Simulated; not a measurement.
A nudged elastic band was laid between two geometries of Cl₃HSi (5 atoms, charge 0, multiplicity 1).

Method: RKS BHLYP-D4/def2-SVP.

```
movable images  : 5
climbing image  : yes
spring          : 5.0 eV/Å²
optimiser       : quadratic models (default)
start path      : through a guess of the saddle point
force threshold : 0.03 eV/Å
iteration limit : 60
end points      : relaxed
```

First end point:

```xyz
5
Properties=species:S:1:pos:R:3
Si 0.164 0.000 0.249
H -0.079 0.000 1.691
Cl 2.172 0.000 -0.111
Cl -0.669 1.663 -0.589
Cl -0.669 -1.663 -0.589
```

Last end point:

```xyz
5
Properties=species:S:1:pos:R:3
Si -1.098 0.000 0.088
H 1.702 0.000 2.122
Cl 1.945 0.000 0.865
Cl -0.814 1.615 -1.212
Cl -0.814 -1.615 -1.212
```

(1) What changes between the two ends?

(2) What energy profile does the band end with?

(3) What is the geometry of the highest image?

The band took 12 iterations and about 3 core-minutes.

## Answers

(1) Bonds broken: Si1–H2, Si1–Cl3. Bonds formed: H2–Cl3. Cl3HSi becomes Cl2Si + ClH.

(2) It converged. The highest image is number 3 of 0 to 6, 3.27 eV above the first end and 0.91 eV above the last; the last end lies 2.36 eV above the first. Neighbouring images differ by up to 1.6 eV, so the band resolves the path poorly. A vibrational analysis at the climbing image gives one clearly imaginary mode, 1165i cm⁻¹: a first-order saddle point. The orbitals stay closed-shell, which can raise the energy where a bond breaks towards radicals; this wasn't checked here.

```
image  path coordinate (Å)  energy (eV)  Si1–H2 (Å)  Si1–Cl3 (Å)  H2–Cl3 (Å)
    0                 0.00         0.00        1.46         2.04        2.88
    1                 0.45         0.43        1.45         2.06        2.45
    2                 0.90         2.05        1.46         2.24        2.00
    3                 1.36         3.27        1.61         2.53        1.61
    4                 1.89         2.61        2.19         2.93        1.30
    5                 2.42         2.41        2.83         3.10        1.28
    6                 2.95         2.36        3.46         3.14        1.28
```

(3) 
```xyz
5
Properties=species:S:1:pos:R:3
Si -0.405 0.000 0.365
H 0.832 0.000 1.402
Cl 2.122 0.000 0.444
Cl -0.814 1.650 -0.780
Cl -0.814 -1.650 -0.780
```

The run took 3 min on 1 thread of Intel(R) Xeon(R) Platinum 8488C (Sapphire Rapids), on a shared host, peak memory 0.2 GiB.
